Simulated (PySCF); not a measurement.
C6H11S (doublet state).
Atom-mapped SMILES: `[CH2:1][C@H:2]([CH3:3])[CH2:4][C@@H:5]1[CH2:6][S:7]1` (hydrogens: H8, H9 on C1; H10 on C2; H11, H12, H13 on C3; H14, H15 on C4; H16 on C5; H17, H18 on C6)

Structure used (GFN2-xTB), in Å, numbered top down from 1:
```xyz
18
C6H11S angstrom
C     -1.1242    1.5071   -0.1513
C     -0.8230    0.0826   -0.3816
C     -2.1057   -0.7681   -0.2625
C      0.2125   -0.4394    0.6347
C      1.5234    0.2803    0.4627
C      2.5191   -0.2097   -0.5190
S      2.9970   -0.4623    1.1994
H     -1.3503    1.8500    0.8402
H     -1.2646    2.1849   -0.9693
H     -0.4215   -0.0499   -1.3922
H     -2.8461   -0.4287   -0.9819
H     -2.5241   -0.6754    0.7364
H     -1.8838   -1.8151   -0.4548
H     -0.1634   -0.2791    1.6474
H      0.3639   -1.5116    0.4940
H      1.4609    1.3554    0.6059
H      3.1226    0.5043   -1.0633
H      2.2986   -1.1189   -1.0632
```

The hyperfine couplings belong to this conformer and change with its torsions.

Computed with PySCF, UKS B3LYP, pcH-1 on C H S, non-relativistic, mean-field spin-orbit, GIAO. The structure is a single GFN2-xTB conformer in the gas phase; no vibrational or solvent corrections. The geometry wasn't refined by DFT: couplings that depend on bond lengths, twists or pyramidal angles can differ widely from those at the functional's own minimum. The SCF solution wasn't tested for stability.

Largest spin populations (Mulliken): C1 (+1.08) and C2 (-0.08). C1 is the only atom above +0.15. The positive populations add up to 1.17 and the negative ones to -0.17, together 2S = 1. The angles at C1 add up to 359.4°, so it is planar; its axial dipolar tensor and the negative couplings of its protons fit spin in a p orbital normal to that plane.

(1) McConnell's relation a(H) = Q·ρ ties the coupling of a proton on a planar π carbon to the spin population of that carbon. What Q do the computed values give?

## Answers

(1) 
| H | C | ρ(C) | a(H) (G) | a/ρ (G) |
| --- | --- | --- | --- | --- |
| H8 | C1 | +1.076 | -21.89 | -20.3 |
| H9 | C1 | +1.076 | -22.53 | -20.9 |

These protons share one ρ (within 0.01), so their mean ratio, Q = -20.6 G, is no test of linearity.

Couplings in gauss use g_iso = 2.0028.

Cost: the PySCF run behind this (18 atoms in its input) took 1.8 min (wall time) on one thread of Arm Neoverse V1, with a peak memory of 0.97 GiB. The host was shared, so the time is rough.
